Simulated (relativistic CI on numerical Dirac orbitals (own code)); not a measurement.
# Inner-shell lines of Pb LXIX

These numbers are calculated, not measured: Dirac-Coulomb-Breit CI, orbitals from a KLI potential per configuration, QED by a radiative potential, unscaled Slater integrals (own radial code, finite nucleus).

Configurations in the expansion (outside the closed core 2s2 2p6): 1s²3s²3p², 1s3s²3p³, 1s3s²3p²4p, 1s3s3p⁴, 1s²3s3p³, 1s3s3p³4p. Levels of other configurations are missing.

The table holds the strongest lines. The upper levels have an inner-shell vacancy. Auger decay, open to those above the ionisation limit, is not computed, and radiative decays to configurations outside the model are missing too. Absolute energies can be off by a few tenths of a per cent, so close lines can change order. LS names give the leading component, which can be well under half, for lower levels too. Brackets number the levels in order of energy.

```csv
λ (Å),Upper,Lower,A (s⁻¹),gA (s⁻¹)
0.145122,1s3s²3p³ ³P°2 [16],1s²3s²3p² ¹D2 [3],2.73e+15,1.37e+16
0.145104,1s3s²3p³ ³P°2 [16],1s²3s²3p² ³P1 [2],2.78e+15,1.39e+16
0.145102,1s3s²3p³ ⁵S°2 [18],1s²3s²3p² ³P2 [6],2.55e+15,1.28e+16
0.145098,1s3s²3p³ ¹P°1 [17],1s²3s²3p² ¹D2 [3],4.75e+15,1.43e+16
0.145089,1s3s²3p³ ³D°3 [19],1s²3s²3p² ³P2 [6],3.71e+15,2.60e+16
0.145083,1s3s²3p³ ³S°1 [20],1s²3s²3p² ³P2 [6],3.82e+15,1.15e+16
0.144144,1s3s3p⁴ ⁵P3 [24],1s²3s3p³ ³P°2 [4],2.13e+15,1.49e+16
0.144111,1s3s²3p³ ⁵S°2 [18],1s²3s²3p² ¹D2 [3],1.91e+15,9.53e+15
0.144106,1s3s²3p³ ¹P°1 [17],1s²3s²3p² ³P0 [1],7.61e+15,2.28e+16
0.144097,1s3s²3p³ ³D°3 [19],1s²3s²3p² ¹D2 [3],1.98e+15,1.39e+16
0.144097,1s3s3p⁴ ³D1 [27],1s²3s3p³ ³D°1 [5],9.89e+15,2.97e+16
0.144086,1s3s3p⁴ ³P2 [25],1s²3s3p³ ³P°2 [4],1.01e+16,5.07e+16
0.144082,1s3s3p⁴ ³P2 [28],1s²3s3p³ ³D°1 [5],2.10e+15,1.05e+16
0.144073,1s3s²3p³ ³S°1 [20],1s²3s²3p² ³P1 [2],9.46e+15,2.84e+16
0.144055,1s3s3p⁴ ³S1 [26],1s²3s3p³ ³P°2 [4],4.86e+15,1.46e+16
0.144055,1s3s²3p³ ¹D°2 [21],1s²3s²3p² ¹D2 [3],8.53e+15,4.26e+16
0.144053,1s3s²3p³ ³P°1 [22],1s²3s²3p² ¹D2 [3],4.79e+15,1.44e+16
0.144036,1s3s²3p³ ¹D°2 [21],1s²3s²3p² ³P1 [2],1.98e+15,9.90e+15
0.144032,1s3s²3p³ ³P°2 [30],1s²3s²3p² ³P2 [6],5.87e+15,2.94e+16
0.144008,1s3s²3p³ ¹P°1 [31],1s²3s²3p² ³P2 [6],9.44e+15,2.83e+16
0.13869,1s3s3p³4p ³D3 [54],1s²3s3p³ ³P°2 [4],1.34e+15,9.40e+15
0.138641,1s3s²3p²4p ³D°3 [48],1s²3s²3p² ¹D2 [3],1.34e+15,9.37e+15
0.138579,1s3s²3p²4p ³D°3 [90],1s²3s²3p² ³P2 [6],1.36e+15,9.50e+15
0.138302,1s3s3p³4p ³P2 [77],1s²3s3p³ ³P°2 [4],1.57e+15,7.85e+15
0.138295,1s3s3p³4p ⁵P3 [78],1s²3s3p³ ³P°2 [4],1.44e+15,1.01e+16
0.138286,1s3s3p³4p ³P1 [79],1s²3s3p³ ³P°2 [4],2.87e+15,8.62e+15
0.138272,1s3s²3p²4p ³D°1 [45],1s²3s²3p² ³P0 [1],3.04e+15,9.11e+15
0.138261,1s3s3p³4p ⁵P3 [80],1s²3s3p³ ³P°2 [4],1.16e+15,8.13e+15
0.13826,1s3s3p³4p ³P1 [87],1s²3s3p³ ³D°1 [5],2.40e+15,7.19e+15
0.138241,1s3s²3p²4p ³D°3 [70],1s²3s²3p² ¹D2 [3],1.08e+15,7.57e+15
0.138236,1s3s²3p²4p ³P°2 [67],1s²3s²3p² ³P1 [2],2.28e+15,1.14e+16
0.138225,1s3s²3p²4p ³D°1 [69],1s²3s²3p² ³P1 [2],2.49e+15,7.46e+15
0.13822,1s3s²3p²4p ³F°3 [72],1s²3s²3p² ¹D2 [3],1.82e+15,1.27e+16
0.13819,1s3s²3p²4p ³P°2 [120],1s²3s²3p² ³P2 [6],2.81e+15,1.41e+16
0.138184,1s3s²3p²4p ³D°3 [122],1s²3s²3p² ³P2 [6],2.21e+15,1.55e+16
```

Cost: the calculation behind this took 0.28 s on one thread (processor not recorded).
